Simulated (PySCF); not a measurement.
Job file and geometry (Å, from GFN2-xTB) of a spin–spin coupling run on SMILES N#CCB(N)F, C$_{2}$H$_{4}$BFN$_{2}$, B3LYP/pcJ-1 indirect spin-spin coupling, non-relativistic, gas phase (PySCF); density fitting, a coarse starting grid and PySCF grid level 2 are the driver's defaults:

```
$ OMP_NUM_THREADS=1 python probes_run.py task.json out

{"job": {"kind": "j", "xc": "B3LYP", "basis": "pcJ-1"}, "charge": 0, "multiplicity": 1}
N      1.456835    -0.343118     2.136894
C      1.269392    -0.331285     1.007718
C      0.982087    -0.302589    -0.395197
B     -0.532716     0.128969    -0.702030
N     -1.453675     0.439401     0.277074
F     -0.919155     0.188315    -1.980284
H      1.178883    -1.293270    -0.813824
H      1.672998     0.391628    -0.881139
H     -2.400810     0.706436     0.068161
H     -1.244956     0.420166     1.260100
```

Problem. What does the program print?

Solution. 
```
coarse grid: 8952 points
cycle   1  E = -312.8052041376  dE =  7.004e-01  |g| = 7.139e-01  |ddm| = 2.703e+00
cycle   2  E = -312.5980590746  dE =  2.071e-01  |g| = 1.268e+00  |ddm| = 1.412e+00
cycle   3  E = -312.8893776316  dE = -2.913e-01  |g| = 2.630e-01  |ddm| = 9.759e-01
cycle   4  E = -312.9030719459  dE = -1.369e-02  |g| = 7.159e-02  |ddm| = 1.871e-01
cycle   5  E = -312.9039981633  dE = -9.262e-04  |g| = 2.086e-02  |ddm| = 5.919e-02
cycle   6  E = -312.9040847063  dE = -8.654e-05  |g| = 3.191e-03  |ddm| = 1.473e-02
cycle   7  E = -312.9040864293  dE = -1.723e-06  |g| = 1.376e-03  |ddm| = 2.522e-03
final grid: 88704 points
cycle   8  E = -312.9453392922  dE = -1.142e-04  |g| = 6.904e-03  |ddm| = 1.601e-02
cycle   9  E = -312.9453317617  dE =  7.530e-06  |g| = 9.110e-03  |ddm| = 8.407e-03
cycle  10  E = -312.9453482443  dE = -1.648e-05  |g| = 1.074e-03  |ddm| = 4.989e-03
cycle  11  E = -312.9453484076  dE = -1.633e-07  |g| = 5.730e-04  |ddm| = 8.885e-04
cycle  12  E = -312.9453484590  dE = -5.140e-08  |g| = 2.361e-04  |ddm| = 3.957e-04
cycle  13  E = -312.9453484701  dE = -1.116e-08  |g| = 3.360e-05  |ddm| = 1.613e-04
cycle  14  E = -312.9453484703  dE = -1.702e-10  |g| = 1.552e-05  |ddm| = 2.755e-05
converged SCF energy = -312.9453484703

Indirect spin-spin couplings (Hz)
  i      j    bonds     total        FC       PSO       DSO        SD
  0 N    1 C    1    -21.748   -15.694     0.160    -0.004    -6.209
  0 N    2 C    2      3.065     2.657     0.461     0.072    -0.125
  0 N    3 B    3     -0.828    -0.838     0.045     0.025    -0.061
  0 N    5 F    4      0.462    -0.194     0.488     0.124     0.043
  0 N    6 H    3     -1.576    -1.466    -0.372     0.214     0.048
  0 N    7 H    3     -1.579    -1.468    -0.374     0.214     0.048
  1 C    2 C    1     65.041    66.760    -1.958     0.239         -
  1 C    3 B    2     -2.432    -2.432    -0.038     0.103    -0.064
  1 C    4 N    3     -0.319    -0.350     0.042    -0.020     0.009
  1 C    5 F    3     11.982    11.947     0.481    -0.210    -0.235
  1 C    6 H    2    -10.817   -10.748    -0.029    -0.040         -
  1 C    7 H    2    -10.818   -10.749    -0.028    -0.041         -
  1 C    8 H    4      0.499     0.500     0.352    -0.353         -
  2 C    3 B    1     66.994    67.390    -1.213     0.341     0.477
  2 C    4 N    2     -5.572    -5.729     0.157     0.000    -0.001
  2 C    5 F    2     35.393    39.856    -4.874    -0.026     0.438
  2 C    6 H    1    132.360   130.292     1.235     0.832         -
  2 C    7 H    1    132.337   130.270     1.236     0.832         -
  2 C    8 H    3      5.668     5.737     0.443    -0.512         -
  2 C    9 H    3      0.891     0.964    -0.051    -0.022         -
  3 B    4 N    1    -41.256   -43.574     2.847    -0.124    -0.405
  3 B    5 F    1   -115.570   -73.151   -42.626     0.808    -0.601
  3 B    6 H    2     -8.788    -8.933    -0.067     0.095     0.118
  3 B    7 H    2     -8.785    -8.932    -0.066     0.094     0.118
  3 B    8 H    2     -0.953     0.228    -0.208    -0.776    -0.197
  3 B    9 H    2      5.811     6.977    -0.291    -0.704    -0.171
  4 N    5 F    2     -6.933   -14.336     9.471     0.071    -2.139
  4 N    6 H    3     -0.823    -0.845    -0.104     0.122     0.003
  4 N    7 H    3     -0.819    -0.841    -0.103     0.122     0.003
  4 N    8 H    1    -86.714   -83.374    -2.704    -0.275    -0.360
  4 N    9 H    1    -88.419   -85.252    -2.535    -0.280    -0.352
  5 F    6 H    3     -1.010    -0.850     0.063    -0.296     0.073
  5 F    7 H    3     -1.037    -0.884     0.069    -0.300     0.078
  5 F    8 H    3      0.778     6.912    -4.601    -0.465    -1.068
  5 F    9 H    3     25.639    29.875    -1.399    -2.667    -0.170
  6 H    7 H    2    -20.902   -21.095     2.366    -2.173         -
  6 H    8 H    4     -0.238    -0.116     1.752    -1.874         -
  6 H    9 H    4     -0.525    -0.406     1.141    -1.260         -
  7 H    8 H    4     -0.256    -0.134     1.753    -1.876         -
  7 H    9 H    4     -0.531    -0.412     1.136    -1.255         -
  8 H    9 H    2     -4.491    -5.195     6.077    -5.373         -
```

Size and cost of the density-fitted run: 202 basis functions, 45 s wall time on 1 thread of an Arm Neoverse N1, shared host; peak memory 0.78 GiB.
